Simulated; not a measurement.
Reaction (ligand exchange at a B–C bond): `BC(F)BC` + `[BH2][AlH][OH]` → `B[O][AlH][BH2]` + `CBCF`

Gas-phase electronic energies from the program, PBE0-D4/def2-TZVP geometries. CBS: MP2 limit from def2 TZ/QZ plus the TZ coupled-cluster correction, frozen cores. DFT in def2-TZVPP. B3LYP here is the variant with VWN-RPA as its local correlation; programs differ in this. Each species was taken in one conformer, which may not be the lowest.

`BC(F)BC`:

Cartesian coordinates in Å:
```
B -1.173 0.769 1.070
C -1.100 0.090 -0.313
F -2.032 0.553 -1.238
B 0.363 0.035 -0.862
C 1.521 -0.659 -0.092
H -1.887 1.708 1.249
H -0.495 0.341 1.955
H -1.323 -0.978 -0.100
H 0.568 0.562 -1.918
H 2.248 0.112 0.198
H 1.233 -1.204 0.809
H 2.076 -1.328 -0.757
```

`[BH2][AlH][OH]`:

```xyz
7

B     0.220    1.510    0.146
Al    0.276   -0.597   -0.099
O    -1.219   -1.408   -0.022
H     0.324    2.041    1.216
H     0.103    2.267   -0.777
H     1.597   -1.457   -0.345
H    -1.303   -2.355   -0.120
```

`B[O][AlH][BH2]`:

```xyz
9

B     1.362   -1.772   -0.159
O     0.827   -0.556   -0.246
Al    0.132    0.985   -0.350
B    -1.784    1.243    0.521
H     2.050   -2.053    0.789
H     1.149   -2.580   -1.027
H     1.000    2.082   -1.096
H    -1.935    1.575    1.663
H    -2.800    1.075   -0.093
```

`CBCF`:

Z-matrix (Å, degrees):
```
C
B 1 1.556
H 1 1.097 2 109.4
H 1 1.092 2 115.7 3 122.9
H 1 1.097 2 109.5 3 -114.0
C 2 1.557 1 120.1 3 -122.6
H 2 1.198 1 120.2 3 57.3
F 6 1.387 2 115.7 1 -180.0
H 6 1.101 2 109.7 1 -57.4
H 6 1.101 2 109.5 1 57.6
```

Q: Is it downhill or uphill in electronic energy at CCSD(T)/CBS, and by how much? (An estimate is asked.)

A: the program gave: Downhill: ΔE = -1.28 eV.

Q: What do these levels give: PBE-D4, r2SCAN-D4, B3LYP-D4, B2PLYP, r2SCAN, PBE0, SCS-MP2/def2-TZVPP, CCSD/def2-TZVPP, HF/def2-QZVPP, HF/CBS(def2), MP2/CBS(def2), CCSD/CBS(def2)? (An estimate is asked.)

A: the program gave: PBE-D4 -1.20, r2SCAN-D4 -1.26, B3LYP-D4 -1.34, B2PLYP -1.35, r2SCAN -1.26, PBE0 -1.26, SCS-MP2/def2-TZVPP -1.35, CCSD/def2-TZVPP -1.32, HF/def2-QZVPP -1.52, HF/CBS(def2) -1.52, MP2/CBS(def2) -1.27, CCSD/CBS(def2) -1.30 eV.

Largest T1 diagnostic among the species: 0.014.

The D4 term adds +0.04 eV with B3LYP and +0.02 eV with PBE0; it sums over pairs of atoms, weighted by their polarisabilities, and B3LYP, whose exchange is more repulsive, gets the larger term. From PBE to PBE0 (25 % exact exchange), in def2-TZVPP and without D4, ΔE moves by −0.04 eV.

Wall times of runs on species here (7 to 12 atoms): PBE-D4/def2-TZVPP single point (4 runs), 1.6 to 3.3 s each on 2 to 4 threads; PBE0-D4/def2-TZVPP single point (4 runs), 1.8 to 2.9 s each on 2 to 4 threads; r2SCAN-D4/def2-TZVPP single point (4 runs), 3.2 to 5.5 s each on 2 to 4 threads; MP2/def2-QZVPP single point (4 runs), 9 to 39 s each on 2 to 4 threads; CCSD(T)/def2-TZVPP single point (4 runs), 18 s to 2.9 min each on 2 to 4 threads; PBE0-D4/def2-TZVP vibrational analysis (3 runs), 46 to 92 s each on 2 threads. They ran on various Arm Neoverse and Intel Xeon processors. The hosts were shared, so the times are rough. The program was a development build.
